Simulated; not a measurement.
Reactions of `N#C[SiH2][SiH2]Cl`.

Computed with an electronic-structure code on PBE0-D4/def2-TZVP structures; ΔE is electronic, products minus reactants. CCSD(T)/CBS adds triple-zeta CCSD(T) − MP2 to the extrapolated MP2 energy (def2 sets, frozen cores). This one scheme is used for every species, atoms too. For atomizations the MP2-based limit and the directly extrapolated one differ by several kJ/mol either way, and by 10 to 25 for some Ge, Se and Sn compounds, so smaller differences from it don't rank the levels. No spin–orbit coupling; open shells (•) take unrestricted orbitals. Spin–orbit coupling would lower the free atoms: a little for C, Cl, Si. For Ga, Ge outer-core shells are correlated without core-valence functions, so the limit isn't a true one: a few kJ/mol of doubt a bond, and 10 to 20 or more in all where bonds break to atoms. Scalar relativity is left out up to krypton. One conformer a species, not always the lowest.

(1) Order these by ΔE at CCSD(T)/CBS, lowest first. (Estimate.)
A. `N#C[SiH2][SiH2]Cl` → C• + Cl• + 4 H• + N• + 2 Si•
B. `N#C[SiH2][SiH2]Cl` → `N#C[SiH2]Cl` + `[SiH2]`
C. `N#C[SiH2][SiH2]Cl` + `[CH3][GeH2][Cl]` → `Cl[SiH2][GeH2][Cl]` + `C[SiH2]C#N`
D. `N#C[SiH2][SiH2]Cl` + H₂ → `[SiH3][SiH2]Cl` + `C#N`
E. `N#C[SiH2][SiH2]Cl` + `[SiH3][GaH2]` → `N#C[SiH2][GaH2]` + `[SiH3][SiH2]Cl`
F. `N#C[SiH2][SiH2]Cl` + CH₃OH → `CO[SiH2]Cl` + `N#C[SiH3]`
G. `N#C[SiH2][SiH2]Cl` + `C[Si](N)(Cl)Cl` → `N[SiH2][SiH2]Cl` + `C[Si](Cl)(Cl)C#N`
H. `N#C[SiH2][SiH2]Cl` + H–F → `F[SiH2][SiH2]Cl` + `C#N`

Largest T1 diagnostic: 0.014, for `C#N`.

## Answers

(1) F (-109.4 kJ/mol), H (-78.8 kJ/mol), C (-25.1 kJ/mol), E (-4.8 kJ/mol), D (+17.2 kJ/mol), G (+30.4 kJ/mol), B (+239.1 kJ/mol), A (+3166.8 kJ/mol).

Wall-clock times of runs on species here (2 to 10 atoms): PBE0-D4/def2-TZVP relaxation (19 runs), 0.15 s to 2.6 min each on 2 to 4 threads, plus one NVIDIA H100 GPU for one of the runs; PBE0-D4/def2-TZVP vibrational analysis (17 runs), 0.15 s to 3.3 min each on 2 to 4 threads, plus one NVIDIA H100 GPU for one of the runs. They ran on various AMD EPYC and Arm Neoverse processors (where recorded). Some hosts and some GPUs were shared with other jobs. The program was a development build.
